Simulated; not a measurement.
Reactions of CH$_{5}$BGeO (`[BH2][GeH2][CH]=O`).

Gas-phase electronic energies from the program, PBE0-D4/def2-TZVP geometries. CCSD(T)/CBS adds triple-zeta CCSD(T) − MP2 to the extrapolated MP2 energy (def2 sets, frozen cores). Functionals use def2-TZVPP. For Br, Ge, Se outer-core shells are correlated without core-valence functions, which leaves a few kJ/mol of doubt a bond. Scalar relativity is left out up to krypton. Each species was taken in one conformer, which may not be the lowest.

```json
{"reaction": "`[BH2][GeH2][CH]=O` → `BC=O` + `[GeH2]`", "CCSD(T)/CBS(def2) (eV)": "1.50"}
{"reaction": "`[BH2][GeH2][CH]=O` + `C[SeH]` → `B[Se]C` + `O=[CH][GeH3]`", "CCSD(T)/CBS(def2) (eV)": "?"}
{"reaction": "`[BH2][GeH2][CH]=O` + `F[C@H]1C[Si@@H]1Cl` → `B[Si@@H]1C[C@H]1F` + `O=[CH][GeH2][Cl]`", "CCSD(T)/CBS(def2) (eV)": "0.10"}
{"reaction": "`[BH2][GeH2][CH]=O` + `C[SiH](S)[SeH]` → `O=[CH][GeH2][SeH]` + `B[SiH](C)S`", "CCSD(T)/CBS(def2) (eV)": "0.25"}
{"reaction": "`[BH2][GeH2][CH]=O` + `C=NC(C)=N` → `[BH2][GeH2][C](C)=N` + `C=NC=O`", "CCSD(T)/CBS(def2) (eV)": "-0.25"}
{"reaction": "`[BH2][GeH2][CH]=O` + `NC(=O)S` → `BNC(=O)S` + `O=[CH][GeH3]`", "CCSD(T)/CBS(def2) (eV)": "?"}
{"reaction": "`[BH2][GeH2][CH]=O` + `[SiH3]N[SiH2]Cl` → `O=[CH][GeH2][Cl]` + `B[SiH2]N[SiH3]`", "CCSD(T)/CBS(def2) (eV)": "0.60"}
{"reaction": "`[BH2][GeH2][CH]=O` + `O[SiH2]F` → `BO[SiH2]F` + `O=[CH][GeH3]`", "CCSD(T)/CBS(def2) (eV)": "-1.45"}
{"reaction": "`[BH2][GeH2][CH]=O` + `[Cl][GeH2][Br]` → `[BH2][GeH2][Br]` + `O=[CH][GeH2][Cl]`", "CCSD(T)/CBS(def2) (eV)": "?"}
{"reaction": "`[BH2][GeH2][CH]=O` + `CB(C)[SiH3]` → `[BH2][GeH2][SiH3]` + `CB(C)C=O`", "CCSD(T)/CBS(def2) (eV)": "-0.72"}
```

(1) Fill in the missing values. (Best estimate.)

Largest T1 diagnostic: 0.021, for `BC=O`.

Results:

(1) The calculation gave: `[BH2][GeH2][CH]=O` + `C[SeH]` → `B[Se]C` + `O=[CH][GeH3]`: -1.14 eV; `[BH2][GeH2][CH]=O` + `NC(=O)S` → `BNC(=O)S` + `O=[CH][GeH3]`: -1.39 eV; `[BH2][GeH2][CH]=O` + `[Cl][GeH2][Br]` → `[BH2][GeH2][Br]` + `O=[CH][GeH2][Cl]`: -0.04 eV.

Wall times of runs on species here (3 to 13 atoms): PBE0-D4/def2-TZVPP single point (26 runs), 0.55 to 8.5 s each on 2 to 4 threads, plus one NVIDIA H100 GPU for one of the runs; PBE0-D4/def2-TZVP vibrational analysis (20 runs), 3 s to 5.8 min each on 2 to 4 threads. They ran on various AMD EPYC, Arm Neoverse and Intel Xeon processors (where recorded). Some hosts and some GPUs were shared, so the times are rough. The program was a development build.
